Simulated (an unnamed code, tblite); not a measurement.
Two members of one family (Series NiX2(CNMe)2), computed with the unnamed code in the gas phase. HOMO and LUMO are taken over both spins. Singlets are spin-restricted. The spins of the ions were chosen, not always searched. Names give formal oxidation states. A dash marks a value that wasn't run or was left out as unsound. The structures are stationary points that may keep the symmetry of their start. Remarks come from the PBE and PBE0 runs and from stability tests at other levels; not every state was tested.

First: NiBr2(CNMe)2 (triplet, charge 0, PBE-D4/def2-SVP geometry; oxidised ion quartet).

```xyz
15

Ni   -1.625    0.104   -0.140
Br   -2.576    1.824    1.125
Br   -2.560   -1.495   -1.562
C    -0.683   -0.906    1.110
N    -0.163   -1.573    1.933
C     0.412   -2.382    2.932
H    -0.272   -3.217    3.188
H     0.606   -1.787    3.847
H     1.373   -2.810    2.577
C    -0.366    0.973   -1.202
N     0.366    1.559   -1.917
C     1.202    2.280   -2.794
H     0.617    2.649   -3.660
H     2.019    1.630   -3.168
H     1.650    3.149   -2.271
```

| level | HOMO (eV) | LUMO (eV) | gap (eV) | vertical IE (eV) |
| --- | --- | --- | --- | --- |
| PBE-D4/def2-SVP | -4.83 | -3.97 | 0.86 | – |
| PBE-D4/def2-TZVP | -5.14 | -4.27 | 0.87 | 7.64 |
| r2SCAN-D4/def2-TZVP | -5.49 | -3.95 | 1.54 | 7.90 |
| B3LYP-D4/6-31G | -6.11 | -2.69 | 3.42 | – |
| PBE0-D4/def2-SVP | -6.19 | -2.37 | 3.82 | – |

Metal–donor distances: 2 × Br 2.34 Å, 2 × C 1.86 Å. The relaxed singlet lies at -0.75 eV (PBE-D4/def2-TZVP) to -0.33 eV (B97M-V/def2-TZVP) from the triplet. Remarks: singlet lower at PBE0, restricted singlet, untested (singlet).

Second: trans-Ni(CN)2(CNMe)2 (singlet, charge 0, PBE-D4/def2-SVP geometry).

```xyz
17

Ni   -0.0010   -0.0040    0.0038
C     0.8660    1.6456    0.0778
N     1.4128    2.6891    0.1277
C     1.5553   -0.8018   -0.4508
N     2.5675   -1.3202   -0.7464
C     3.7836   -1.9386   -1.0985
H     3.8506   -2.0403   -2.2003
H     3.8422   -2.9483   -0.6443
H     4.6388   -1.3292   -0.7435
C    -0.8677   -1.6539   -0.0684
N    -1.4139   -2.6981   -0.1071
C    -1.5577    0.7963    0.4526
N    -2.5698    1.3171    0.7444
C    -3.7817    1.9447    1.0907
H    -3.9206    1.9159    2.1909
H    -4.6333    1.4225    0.6103
H    -3.7711    3.0032    0.7610
```

**Question.** Estimate how these quantities change from the first to the second (second minus first).

**Answer.** 
```tsv
level	Δ HOMO (eV)	Δ LUMO (eV)	Δ gap (eV)	Δ vertical IE (eV)
PBE-D4/def2-SVP	-0.88	1.34	2.22	–
PBE-D4/def2-TZVP	-0.91	1.41	2.32	1.21
r2SCAN-D4/def2-TZVP	-0.78	1.19	1.97	0.98
B3LYP-D4/6-31G	-0.82	0.67	1.48	–
PBE0-D4/def2-SVP	-1.32	0.58	1.90	–
```

Metal–donor distances: 4 × C 1.81 to 1.87 Å. The relaxed triplet lies at 0.91 eV (r2SCAN0-D4/def2-TZVP) to 1.58 eV (PBE-D4/def2-TZVP) from the singlet. Remarks: restricted SCF unstable in HF.

Time and hardware: AMD EPYC 7R13; r2SCAN0-D4/def2-TZVP single point in the unnamed code (3 runs, 17 atoms), 5 to 63 s each on one NVIDIA H100 GPU, with 2 threads; r2SCAN-D4/def2-TZVP single point in the unnamed code (7 runs, 15 to 17 atoms), 5.5 to 13 s each on one NVIDIA H100 GPU, with 2 threads; B3LYP-D4/6-31G single point in the unnamed code (2 runs, 15 to 17 atoms), 4.7 to 22 s each on 2 threads; PBE0-D4/def2-TZVP single point in the unnamed code (7 runs, 15 to 17 atoms), 8 to 40 s each on one NVIDIA H100 GPU, with 2 threads. The times give a sense of scale, and aren't a controlled comparison. The hosts and some GPUs were shared with other jobs. The unnamed code was a development build.
